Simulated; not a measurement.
Results of a calculation; reference values are marked as such.
Species: As. Configuration: [Ar] 3d10 4s2 4p3 (the NIST ground configuration).

Level of theory: Dirac Kohn-Sham, PBE, spin-unpolarised, spherical densities, point nucleus; open shells are shared between the two j in proportion to 2j + 1 (a radial shooting solver on a logarithmic mesh with Libxc functionals).

Energy parts (eV):
| part | energy |
|---|---|
| total | -61522.985 |
| kinetic | 62910.913 |
| electron-nucleus | -148507.470 |
| Hartree | 26351.032 |
| exchange-correlation | -2277.460 |

Orbitals (lengths in bohr, moments of r in powers of bohr):
orbital  occ.  eigenvalue (eV)     <r^2>  small-component weight
1s1/2       2        -11715.83  0.002786                1.43e-02
2s1/2       2        -1486.115   0.04842                2.78e-03
2p1/2       2        -1327.703   0.03746                2.77e-03
2p3/2       4        -1291.140   0.03893                2.72e-03
3s1/2       2        -190.2369    0.4125                6.49e-04
3p1/2       2        -137.0231    0.4375                5.98e-04
3p3/2       4        -132.0004    0.4527                5.82e-04
3d3/2       4         -41.0681    0.5775                4.55e-04
3d5/2       6         -40.3396    0.5858                4.51e-04
4s1/2       2         -14.4907     4.338                7.96e-05
4p1/2       1          -5.3789     7.541                4.79e-05
4p3/2       2          -5.1062     7.875                4.60e-05

The highest occupied level is 4p3/2 at -5.106 eV. For comparison, the ionisation energy in NIST's Atomic Spectra Database is 9.789 eV (measured). In exact Kohn-Sham theory the highest level is minus the ionisation energy, but local and semilocal functionals leave it too shallow, through self-interaction and a potential that decays too fast; potentials with the right tail come closer. Summed over all electrons, <r^2> = 41.64 bohr^2, which gives a Langevin (diamagnetic) susceptibility term of -33 x 10^-6 cm^3/mol.

Beside tabulated values, note that spin-unpolarised runs miss the spin-polarisation part of the exchange energy of open shells.

Run time: the run behind this took 0.12 s of wall time on one thread (processor not recorded).
